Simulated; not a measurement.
Input (wB97X-V/def2-TZVP):

Input:
```yaml
crystal:
  periodic: [false, false, false]
  atoms:
    - {symbol: Mo, position_ang: [-0.00000000, -0.00000000, -0.27163816]}
    - {symbol: O, position_ang: [0.00000000, 0.00000000, 1.42610032]}
basis:
  gaussian:
    orbitals: def2-TZVP
hamiltonian:
  xc: {name: wB97X-V}
magnetization: {spin_polarized: true, initial_magnetization: 4}
relax: {f_tol: 0.003, max_steps: 100}
```

End of the output:

```
reference -3899.68374647 eV, -143.3107343821 hartree; 13, 9 occupied and 58, 62 virtual orbitals, 491 factors
relax step   5: F+E_penalty+E_count = -3899.68374493 eV  Δ(F+E_penalty+E_count) = -1.585e-7 eV  max|allowed force component| = 1.756e-6 eV/Å  Δτ_max = 0.0000 Å  (46 SCF iters, accepted)
integrals: 0.03 GiB planned
491 factors; their error is unknown
integrals: 0.06 GiB planned
126 factors; integrals over basis functions are off by at most 1.4e-5 eV
mean field: 0.32 GiB planned
mean field evaluation 64: about -3899.5828 eV, gradient 1.0e0 eV
mean field -3899.68374493 eV, -143.3107343256 hartree, gradient 2.7e-5 eV, S^2 6.021229; 3 other end points of the search recorded, 0 dependent functions left out
the calculation of the forces begins
reference -3899.68374647 eV, -143.3107343821 hartree; 13, 9 occupied and 58, 62 virtual orbitals, 491 factors
Total energy: -3899.68374647 eV, -143.3107343821 hartree
Atom 0 at    -0.000000     0.000000    -0.261467 Å, force    -0.000000    -0.000000    -0.000002 eV/Å
Atom 1 at     0.000000    -0.000000     1.415929 Å, force    -0.000000     0.000000     0.000002 eV/Å
Dipole moment:     0.000000    -0.000000    -0.706800 e Å
```

The spin state was set by rule; other spins were not relaxed.
